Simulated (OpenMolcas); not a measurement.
**Pa4+: moving the ligands**

Pa4+ with 6 ligands (fluoride) in tetragonal octahedral coordination (D4h) at 2.21 Å, the axial distance 2.144 Å. A charge of +0.333 e stands 3.2 Å behind each ligand. Ligand basis ANO-RCC-VDZP.

```json
{
 "Program": "OpenMolcas 26.06",
 "Method": "SS-CASPT2, IPEA 0.25 Eh, imaginary shift 0.1 Eh (closed shells correlated: 6s 6p and the ligand valence shells)",
 "Basis": "ANO-RCC-VDZP [8s7p5d3f1g]",
 "Scalar Hamiltonian": "DKH2, point nucleus",
 "Active space": "1 electron in 7 orbitals (5f)",
 "State averaging": "2S+1 = 2 odd, 7 roots",
 "Spin-orbit coupling": "state interaction with AMFI integrals over the reference wave functions"
}
```

Runs around this geometry, states (labels of D4, the rotations of D4h). Energies in cm-1 above the lowest state or level, χT in cm3 K/mol.

```csv
R (Å),Ground state,First state of that spin,First gap with spin-orbit (degeneracies),Width of lowest J,χT at 300 K
2.1,2B1,2B2 4010,"4800 (2, 2)",,0.093
2.21,2B1,2E 2790,"3550 (2, 2)",3860,0.148
2.28,2B1,2E 2210,"2950 (2, 2)",3275,0.184
```

Over all roots computed the reference weight is 0.71 in R = 2.1, 0.71 in R = 2.21, 0.71 in R = 2.28; a low but even weight reflects the number of correlated electrons. Splittings of an f shell from a small cluster at a set distance can be off by tens of per cent, mostly too small. No measured value stands beside these numbers; the geometry is a model, was not optimised and need not be the one that this ion takes.

Timing: 3 timed runs behind this (inputs of 7 atoms) needed 23 to 25 s of wall time each, on one thread of Arm Neoverse V2. Launch command: `OMP_NUM_THREADS=1 MOLCAS_MEM=2457 MOLCAS_PROJECT=a pymolcas a.inp > a.log`. The hosts were shared with other jobs.
